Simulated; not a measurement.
Reactions of CH$_{6}$ClFSi$_{2}$, SMILES `FC([SiH3])[SiH2]Cl`.

Isolated molecules relaxed with PBE0-D4/def2-TZVP; ΔE leaves out vibrations. CCSD(T)/CBS is the MP2 limit (def2-TZVPP, def2-QZVPP) plus CCSD(T) − MP2 in def2-TZVPP, frozen cores. This one scheme is used for every species. Functionals use def2-TZVPP. Elements past krypton have def2 core potentials. For Ge, I, In outer-core shells are correlated without core-valence functions, which leaves a few kJ/mol of doubt a bond. Scalar relativity is left out up to krypton. One conformer a species, not always the lowest.

| reaction | CCSD/CBS(def2) (kJ/mol) | PBE0-D4 (kJ/mol) |
| --- | --- | --- |
| `FC([SiH3])[SiH2]Cl` + HI → `FC(I)[SiH2]Cl` + SiH₄ | 28 | 30 |
| `FC([SiH3])[SiH2]Cl` + `[SH][GeH3]` → `Cl[SiH2][S][GeH3]` + `FC[SiH3]` | -76 | -76 |
| `FC([SiH3])[SiH2]Cl` → `F[SiH2]C[SiH2]Cl` | -278 | -262 |
| `FC([SiH3])[SiH2]Cl` + `C[S][Al]([CH3])[F]` → `F[SiH2]C(F)[SiH3]` + `C[S][Al]([CH3])[Cl]` | -21 | -18 |
| `FC([SiH3])[SiH2]Cl` + H–F → `F[SiH2]C(F)[SiH3]` + HCl | -36 | -27 |
| `FC([SiH3])[SiH2]Cl` → `FC([SiH3])Cl` + `[SiH2]` | 372 | 384 |
| `FC([SiH3])[SiH2]Cl` + `BN(C)[SiH2][SiH3]` → `BN([SiH2][SiH3])[SiH2]Cl` + `CC(F)[SiH3]` | -111 | -102 |
| `FC([SiH3])[SiH2]Cl` + `[CH3][InH][SH]` → `FC([SiH3])[SiH2]S` + `[CH3][InH][Cl]` | 1 | 0 |
| `FC([SiH3])[SiH2]Cl` → `FC[SiH]([SiH3])Cl` | -15 | -24 |
| `FC([SiH3])[SiH2]Cl` + `C=N` → `C=N[SiH2]Cl` + `FC[SiH3]` | -62 | -58 |

Question: Give the CCSD(T)/CBS values in the same order. (Estimate.)

Answer: Computed: 24, -77, -276, -20, -33, 375, -110, 2, -15, -60 kJ/mol.

Largest T1 diagnostic: 0.014, for `[SiH2]`.

Wall times of runs on species here (2 to 15 atoms): CCSD(T)/def2-QZVPP single point (6 runs), 0.75 to 21 s each on 2 threads; PBE0-D4/def2-TZVP vibrational analysis (19 runs), 0.9 s to 4.5 min each on 2 to 4 threads. They ran on various AMD EPYC and Arm Neoverse processors (where recorded). Some hosts were shared, so the times are rough. The program was a development build.
